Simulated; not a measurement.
Results of a calculation; reference values are marked as such.
P7+, configuration [He] 2s2 2p4. Code: a radial shooting solver on a logarithmic mesh with Libxc functionals. Model: non-relativistic Kohn-Sham, PBE, spin-polarised, spherical densities, point nucleus; open shells are filled with parallel spins first.

Normalised radial functions P(r) = r R(r), r in bohr:

r         2p down
0.006029   0.0041
0.00669    0.0050
0.007364   0.0060
0.008106   0.0072
0.008995   0.0088
0.009901   0.0106
0.0109     0.0128
0.01209    0.0156
0.01331    0.0188
0.01465    0.0225
0.01626    0.0274
0.0179     0.0328
0.01986    0.0398
0.02186    0.0475
0.02406    0.0566
0.0267     0.0684
0.02939    0.0812
0.03235    0.0963
0.0359     0.1156
0.03951    0.1364
0.04349    0.1606
0.04826    0.1911
0.05312    0.2237
0.05895    0.2642
0.06489    0.3070
0.07142    0.3553
0.07925    0.4141
0.08724    0.4747
0.09603    0.5414
0.1066     0.6204
0.1173     0.6990
0.1301     0.7894
0.1433     0.8767
0.1577     0.9660
0.175      1.0627
0.1926     1.1496
0.212      1.2313
0.2352     1.3107
0.259      1.3718
0.285      1.4178
0.3163     1.4468
0.3482     1.4511
0.3863     1.4292
0.4252     1.3835
0.4681     1.3136
0.5194     1.2129
0.5717     1.1005
0.6293     0.9740
0.6983     0.8278
0.7686     0.6909
0.8461     0.5584
0.9388     0.4260
1.033      0.3185
1.147      0.2212
1.262      0.1502
1.389      0.0967
1.542      0.0561
1.697      0.0317

2p down: eigenvalue -286.17 eV, 0 radial nodes, <r> = 0.445 bohr, 90 % of the charge inside 0.732 bohr.

Time and hardware: the run behind this took 0.07 s on one thread (processor not recorded).
